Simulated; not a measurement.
Consider the redistribution: `FC(F)(F)C1=CC(C(F)(F)F)=[O+][Zn-]([Cl])[O]1` + `C[CH2][Al]([OH])[F]` → `C[CH2][Zn][Cl]` + `[OH][Al-]1([F])[O]C(C(F)(F)F)=CC(C(F)(F)F)=[O+]1`.

Isolated molecules relaxed with PBE0-D4/def2-TZVP; ΔE leaves out vibrations. CCSD(T)/CBS adds triple-zeta CCSD(T) − MP2 to the extrapolated MP2 energy (def2 sets, frozen cores). Functionals use def2-TZVPP. Scalar relativity is left out up to krypton. Each species was taken in one conformer, which may not be the lowest.

CCSD(T)/CBS gives -109.1 kJ/mol.

**Question.** Another level gave -120.7 kJ/mol. Which?
A. RPA@PBE/def2-TZVPP
B. PBE-D4/def2-TZVPP
C. LDA (SPW92)/def2-TZVPP
D. HF/def2-TZVPP

**Answer.** B. PBE-D4 -120.7, RPA@PBE/def2-TZVPP -112.8, LDA (SPW92) -126.7, HF/def2-TZVPP -101.4 kJ/mol.

Largest T1 diagnostic among the species: 0.015.

From BLYP to BHLYP (50 % exact exchange), in def2-TZVPP and without D4, ΔE moves by +5.6 kJ/mol. Leaving LDA and LC-ωPBE aside and taking each functional with its dispersion term where it has one, the values, not all of them listed here, spread over 10.4 kJ/mol, from BLYP-D4 to ωB97X-V. LDA lies −6.8 kJ/mol from PBE without D4. At CCSD(T), def2-SVP lies +20.7 kJ/mol from the extrapolated value and def2-TZVPP −3.7 kJ/mol.

CCSD(T)/CBS has its own doubt, a few kJ/mol, so smaller differences from it don't rank the levels.

Wall-clock times of runs on species here (9 to 18 atoms): BLYP-D4/def2-TZVPP single point (4 runs), 1.6 to 2.2 s each on 4 to 11 threads, plus one NVIDIA H100 GPU for 2 of the runs; CCSD(T)/def2-TZVPP single point (2 runs), 96 s to 1.9 min each on 4 to 11 threads, plus one NVIDIA H100 GPU for one of the runs. They ran on AMD EPYC 7R13 or Arm Neoverse V2. The hosts were shared, so the times are rough. The program was a development build.
